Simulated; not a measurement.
Q: These are the eigenvalues of the occupied orbitals of an atom or ion with whole-number occupations (hartree). All-electron calculation, Dirac Kohn-Sham, LDA (Slater exchange, Perdew-Wang correlation), spin-unpolarised, spherical densities, point nucleus. Program: a radial shooting solver on a logarithmic mesh with Libxc functionals.

| orbital | eigenvalue |
|---|---|
| 1s1/2 | -7645.493 |
| 2s1/2 | -1576.046 |
| 2p1/2 | -1526.432 |
| 2p3/2 | -1058.072 |
| 3s1/2 | -424.6511 |
| 3p1/2 | -403.0481 |
| 3p3/2 | -289.1169 |
| 3d3/2 | -259.8324 |
| 3d5/2 | -241.2657 |
| 4s1/2 | -123.0593 |
| 4p1/2 | -112.9391 |
| 4p3/2 | -80.17143 |
| 4d3/2 | -65.84867 |
| 4d5/2 | -60.78011 |
| 4f5/2 | -42.00895 |
| 4f7/2 | -40.50401 |
| 5s1/2 | -32.99418 |
| 5p1/2 | -28.51515 |
| 5p3/2 | -18.90563 |
| 5d3/2 | -12.80717 |
| 5d5/2 | -11.49077 |
| 6s1/2 | -6.55570 |
| 6p1/2 | -4.90463 |
| 5f5/2 | -4.23076 |
| 5f7/2 | -3.93896 |
| 6p3/2 | -2.75901 |
| 6d3/2 | -0.92459 |
| 6d5/2 | -0.74102 |
| 7s1/2 | -0.70807 |
| 7p1/2 | -0.33892 |
| 7p3/2 | -0.13610 |

Which element is it, and in what charge state? The configuration may be excited. Open shells, if any, fill j = l - 1/2 first.

A: Z = 115, moscovium, charge 0: Mc in [Rn] 5f14 6d10 7s1 7p4. The list shows which subshells hold electrons but not how many an open one holds; the 1s level, -7645.5 hartree, gives Z - s = 123.7 by -(Z - s)^2/2, which with screening and relativity narrows Z to a few neighbours, and the depths of the outer levels then fix element, charge and occupations together.

The run behind this took 0.33 s (wall time) on one thread of Arm Neoverse N1. The host was shared, so the time is rough.
